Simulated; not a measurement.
Al(NMe3)2H3 (C6H21AlN2), relaxed as a singlet with RKS PBE-D4/def2-SVP, starting from the GFN2-xTB geometry. Force threshold 0.03 eV/Å.

Start:

```xyz
30

Al    0.000   -0.002    0.000
N     1.939   -0.058   -0.724
C     2.754   -0.821    0.198
C     1.925   -0.690   -2.028
C     2.431    1.301   -0.828
H     3.801   -0.867   -0.122
H     2.350   -1.829    0.272
H     2.692   -0.360    1.182
H     1.490   -1.683   -1.929
H     1.290   -0.108   -2.693
H     2.931   -0.769   -2.456
H     1.760    1.866   -1.473
H     2.414    1.756    0.160
H     3.449    1.338   -1.232
N    -1.939    0.057    0.725
C    -1.973   -0.619    2.006
C    -2.331    1.444    0.875
C    -2.805   -0.612   -0.224
H    -2.982   -0.636    2.433
H    -1.297   -0.110    2.689
H    -1.616   -1.639    1.872
H    -1.625    1.936    1.542
H    -2.275    1.931   -0.096
H    -3.346    1.541    1.277
H    -2.707   -0.124   -1.191
H    -2.476   -1.644   -0.331
H    -3.854   -0.593    0.095
H     0.515    0.761    1.317
H    -0.058   -1.605   -0.027
H    -0.457    0.840   -1.288
```

```tsv
step	energy (eV)	largest force component (eV/Å)	SCF passes
1	-16115.8901	0.623	18
2	-16116.1716	0.226	20
3	-16116.2113	0.159	19
4	-16116.2286	0.076	20
5	-16116.2323	0.038	20
6	-16116.2327	0.010	20
```

Force components are those of the run's own axes.

End:

```xyz
30

Al    0.0000   -0.0004   -0.0005
N     2.0827   -0.0623   -0.7787
C     2.9027   -0.8240    0.1746
C     2.0588   -0.7218   -2.0924
C     2.5662    1.3211   -0.8961
H     3.9654   -0.8885   -0.1582
H     2.4891   -1.8458    0.2762
H     2.8599   -0.3330    1.1660
H     1.6430   -1.7418   -1.9807
H     1.3989   -0.1517   -2.7744
H     3.0796   -0.7875   -2.5374
H     1.9007    1.8832   -1.5795
H     2.5300    1.8055    0.0986
H     3.6106    1.3591   -1.2862
N    -2.0824    0.0621    0.7783
C    -2.1077   -0.6425    2.0684
C    -2.4646    1.4719    0.9449
C    -2.9550   -0.6045   -0.1993
H    -3.1312   -0.6485    2.5121
H    -1.4089   -0.1460    2.7689
H    -1.7677   -1.6858    1.9212
H    -1.7605    1.9605    1.6459
H    -2.3937    1.9870   -0.0324
H    -3.5036    1.5712    1.3386
H    -2.8768   -0.0834   -1.1729
H    -2.6165   -1.6495   -0.3373
H    -4.0196   -0.6036    0.1339
H     0.5250    0.7765    1.3409
H    -0.0590   -1.6357   -0.0284
H    -0.4651    0.8582   -1.3139
```

By distances, no bond broke or formed. The bond that changes most is Al1–N15, from 2.07 to 2.22 Å (atoms count from 1).

No frequencies were taken in this run, so the end may be a saddle point.

Run time 22 s (4 threads of Arm Neoverse V2 on a shared host).
